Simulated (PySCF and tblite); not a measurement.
Values are calculated unless marked as measured or tabulated.
System: 5-bromo-2-thiophenecarboxylic acid, C5H3BrO2S, numbered as in [O:1]=[C:2]([OH:3])[c:4]1[cH:5][cH:6][c:7]([Br:8])[s:9]1.

Motion: rotation about the C2–O3 bond (torsion O1–C2–O3–H from 0° to 180°, rising). GFN2-xTB gives an electronic barrier of 12.8 kcal/mol and a reaction energy of 6.8 kcal/mol.

Spin–orbit effects of heavy atoms on shieldings are missing.

Task: What does PBE0/pcSseg-1 + D3(BJ), IEF-PCM chloroform give on GFN2-xTB geometries?

Result: A barrier of 10.9 kcal/mol, 1.8 below the tight-binding barrier (from unrounded values), a reaction energy of 6.2 kcal/mol and, with GFN2-xTB thermal terms, ΔG‡(298 K) = 9.9 kcal/mol and k = 7.1×10⁵ s⁻¹ (2 equivalent paths).

Programs: tblite and PySCF.

Run time: the run behind this (12 atoms in its input) took 80 s of wall time on one thread of Intel Xeon 6975P-C, with a peak memory of 1.1 GiB. The host was shared with other jobs, which can slow a run.
